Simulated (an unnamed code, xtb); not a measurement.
Relative energy of two isomers of CH2ClF2Si

Structure I is `[CH2][Si](F)(F)Cl`, a doublet and structure II is `F[SiH](F)[CH]Cl`, a doublet. Both are isolated molecules in the gas phase, relaxed with r2SCAN-D4/def2-SVP; each stands in its lowest conformer found.

I (Å):

```xyz
7

C    -0.6039   -2.7673    0.4370
Cl    0.3010    0.2227    1.1891
F    -1.7779   -0.5044   -0.7829
F     0.6647   -1.0789   -1.4405
Si   -0.3869   -1.0871   -0.2236
H    -1.5349   -3.0894    0.9153
H     0.2070   -3.5036    0.4338
```

II (Å):

```csv
atom,x (Å),y (Å),z (Å)
C,0.7300,0.2866,-0.5909
Cl,-0.4003,1.1090,-1.5871
F,1.3559,-1.5338,1.4193
F,-0.4171,0.2695,2.0148
Si,0.1053,-0.6984,0.8320
H,1.7767,0.4292,-0.8821
H,-1.0014,-1.6103,0.4795
```

Estimate which is lower in electronic energy at CCSD(T)/def2-SVP + ΔMP2/def2-TZVPP, and by roughly how much.

The CCSD(T)/def2-SVP + ΔMP2/def2-TZVPP calculation puts structure I lower, by 36.9 kcal/mol.

How the difference moves with the method:

| level | geometry | E(II) − E(I) (kcal/mol) | departure from the last row (kcal/mol) | job, with rough time for the two |
| --- | --- | --- | --- | --- |
| GFN2-xTB | GFN2-xTB | +11.2 | −25.7 | optimisation |
| HF/STO-3G | GFN2-xTB | +41.6 | +4.7 | single point, 0.34 s |
| r2SCAN-D4/def2-SVP//GFN2-xTB | GFN2-xTB | +38.0 | +1.1 | single point, 3 s |
| r2SCAN-D4/def2-SVP | r2SCAN-D4/def2-SVP | +37.7 | +0.9 | optimisation, 63 s |
| HF/def2-SVP | r2SCAN-D4/def2-SVP | +40.9 | +4.1 | part of the CCSD(T) run |
| MP2/def2-SVP | r2SCAN-D4/def2-SVP | +38.3 | +1.4 | part of the CCSD(T) run |
| CCSD(T)/def2-SVP | r2SCAN-D4/def2-SVP | +36.1 | −0.7 | single point |
| CCSD(T)/def2-SVP + ΔMP2/def2-TZVPP | r2SCAN-D4/def2-SVP | +36.9 |  | single point, 29 s |

As drawn, II has 1 C–Cl, 1 Si–H in place of 1 Cl–Si, 1 C–H.

The levels shown agree on the order. The largest departure from CCSD(T)/def2-SVP + ΔMP2/def2-TZVPP is that of GFN2-xTB, 25.7 kcal/mol. The last row adds to CCSD(T) the change of the MP2 difference between the two basis sets, here +0.7 kcal/mol.

With harmonic frequencies from r2SCAN-D4/def2-SVP (ideal gas, rigid rotor, one conformer each, 298.15 K, 1 atm): on the last row, ΔE + ΔZPE = +36.4 kcal/mol. A mode under 50 cm⁻¹ makes harmonic enthalpies and free energies unreliable, so none is given.

Open shells are spin-unrestricted. The correlated steps freeze 13 core orbitals. Programs: unnamed code, xtb 6.7.1; the last row on 2 threads of Intel(R) Xeon(R) 6975P-C (Granite Rapids) on a shared host.
